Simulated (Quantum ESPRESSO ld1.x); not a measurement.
Bk52+, configuration [Kr] 4d8 6p1 (not the ground configuration).

All-electron calculation, Dirac Kohn-Sham, relativistic LDA (MacDonald-Vosko exchange, VWN5 correlation), spin-unpolarised, spherical densities, point nucleus; open shells fill j = l - 1/2 first. Program: ld1.x of Quantum ESPRESSO 7.5.

Energy parts (eV):
| part | energy |
|---|---|
| total | -820550 |
| kinetic | 1048919 |
| electron-nucleus | -2030048 |
| Hartree | 169217 |
| exchange-correlation | -8638 |

Orbitals (lengths in bohr, moments of r in powers of bohr; r(max) is where P^2 peaks):
orbital  occ.  eigenvalue (eV)       <r^4>  r(max)  <1/r>
1s1/2       2          -133607   1.491e-07  0.0074  135.3
2s1/2       2         -27650.0  0.00001965   0.045  34.59
2p1/2       2         -26791.8  0.00001109   0.032  34.39
2p3/2       4         -21872.4  0.00002282   0.041  24.16
3s1/2       2         -9037.71   0.0006713   0.126  12.61
3p1/2       2         -8657.71   0.0005624   0.117  12.48
3p3/2       4         -7483.78   0.0009320   0.136  9.768
3d3/2       4         -6911.73   0.0005738   0.104  9.652
3d5/2       6         -6678.81   0.0006600   0.108  9.138
4s1/2       2         -4033.68     0.01034   0.272  5.848
4p1/2       2         -3863.18    0.009998   0.265  5.749
4p3/2       4         -3485.26     0.01472   0.297  4.809
4d3/2       4         -3229.32     0.01317   0.278  4.686
4d5/2       4         -3154.61     0.01452   0.287  4.505
6p1/2       1         -1403.26      0.5216   0.800  2.035
6p3/2       0         -1321.06      0.6613   0.853  1.834

The highest occupied level is 6p1/2 at -1403.3 eV. Summed over all electrons, <r^2> = 2.548 bohr^2, which gives a Langevin (diamagnetic) susceptibility term of -2.02 x 10^-6 cm^3/mol.

The run behind this took 0.97 s on one thread (processor not recorded).
